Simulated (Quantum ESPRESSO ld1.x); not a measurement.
Task: Cm3+, 93 electrons, occupied as [Rn] 5f7 (the NIST ground configuration). Calculated with ld1.x of Quantum ESPRESSO 7.5: scalar-relativistic Kohn-Sham, LDA (Slater exchange, Perdew-Zunger correlation), spin-polarised, spherical densities, point nucleus; open shells are filled with parallel spins first. Some entries of the table are withheld. Estimate them.

orbital,occ.,eigenvalue (eV),<1/r> (bohr^-1),<r> (bohr)
1s down,1,-128915,133.3,0.01278
1s up,1,-128915,133.3,0.01278
2s up,1,-24527.1,31.40,0.05366
2s down,1,-24527.1,31.40,0.05366
2p up,3,-20043.9,25.51,0.05066
2p down,3,-20043.8,25.51,0.05066
3s up,1,-6297.54,11.52,0.1386
3s down,1,-6296.73,11.52,0.1386
3p up,3,-5067.01,9.875,0.1439
3p down,3,-5066.17,9.876,0.1439
3d up,5,-4073.99,9.116,0.1312
3d down,5,-4073.31,9.117,0.1312
4s up,1,-1664.07,5.040,0.2988
4s down,1,-1663.47,5.039,0.2988
4p up,3,-1263.13,4.374,0.3240
4p down,3,-1262.58,4.374,0.3240
4d up,5,-885.885,3.950,0.3353
4d down,5,-885.275,3.951,0.3352
4f up,7,-494.632,3.612,0.3276
4f down,7,-493.780,3.613,0.3275
5s up,1,-399.312,2.308,0.6130
5s down,1,-396.694,2.315,0.6117
5p up,3,-272.597,1.974,0.6931
5p down,3,-269.327,1.981,0.6912
5d up,5,-146.498,1.649,0.8057
5d down,5,-142.688,1.656,0.8037
6s up,1,-81.7848,0.9935,1.334
6s down,1,-78.2860,0.9823,1.347
6p up,3,-50.9391,0.7882,1.640
6p down,3,-48.3457,0.7715,1.670
5f up,7,-32.3389,1.111,1.189
5f down,0,-28.6368,1.091,1.223
6d up,0,(1),0.5346,2.355
7s up,0,(2),0.4202,(3)
7s down,0,(4),0.4119,(5)
6d down,0,(6),0.5141,2.435

Result: 
(1) 6d up eigenvalue (eV): -23.8515
(2) 7s up eigenvalue (eV): -23.6555
(3) 7s up <r> (bohr): 3.021
(4) 7s down eigenvalue (eV): -22.9547
(5) 7s down <r> (bohr): 3.079
(6) 6d down eigenvalue (eV): -22.5960

Cost: the calculation behind this needed 3 s of wall time on one thread (processor not recorded).
